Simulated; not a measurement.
## Energy profile

The step: SiH₄SO ([OH][SiH2][SH]) + CH₄ → CH₆OSi ([CH3][SiH2][OH]) + H₂S; bonds formed: Si1–C7, S2–H6; bonds broken: Si1–S2, H6–C7 (atoms numbered as in the saddle structure below).

```
atom    x (Å)    y (Å)    z (Å)
 Si1  -0.3079  -0.6866   0.5286
  S2   1.9478   0.0686   1.3484
  H3   0.3947  -1.8904   0.0629
  H4  -0.6878  -0.1211   1.8409
  O5  -1.8016  -1.0748  -0.1027
  H6   0.7970   0.6129   0.0436
  C7  -0.0530   0.9041  -0.8815
  H8   2.7061  -0.5492   0.4276
  H9  -2.5564  -0.5997   0.2497
 H10  -0.9360   1.4825  -0.6171
 H11  -0.2408   0.2475  -1.7299
 H12   0.7381   1.6062  -1.1706
```

Electronic energies by CCSD(T) at an estimated basis limit (MP2 extrapolated from triple and quadruple zeta, plus CCSD(T) − MP2 in triple zeta), on PBE0-D4/def2-TZVP structures; CH8OSSi, singlet; no counterpoise correction. Program: an electronic-structure code. Basis: def2-TZVPP and def2-QZVPP. Cores are frozen in the correlated methods. Extrapolation: Hartree–Fock as exp(−7.88 √X), correlation as X^−2.97.

(1) Give the profile in kcal/mol, counted from the separated reactants. (To be estimated.)

No T1 diagnostic of these runs exceeds 0.012.

## Answers

(1) Computed:
| point | kcal/mol |
| --- | --- |
| separated: SiH4SO (linked as [OH][SiH2][SH]; Si1, S2, H3, H4, O5, H8, H9; singlet) + CH4 (H6, C7, H10, H11, H12; singlet) | 0.00 |
| start structure | -1.84 |
| saddle | 65.59 |
| end structure | 15.29 |
| separated: CH6OSi (linked as [CH3][SiH2][OH]; Si1, H3, H4, O5, C7, H9, H10, H11, H12; singlet) + H2S (S2, H6, H8; singlet) | 17.19 |

For scale, one of the runs: CCSD(T)/def2-TZVPP, 258 basis functions, launched by `dft run in.yaml --threads 4 --pin off --events-out ev --progress --plain --max-ram 9574MiB`. Hardware: 4 CPU threads of an Intel Xeon, shared host. Wall time 3.4 min; peak host memory 5.7 GiB.
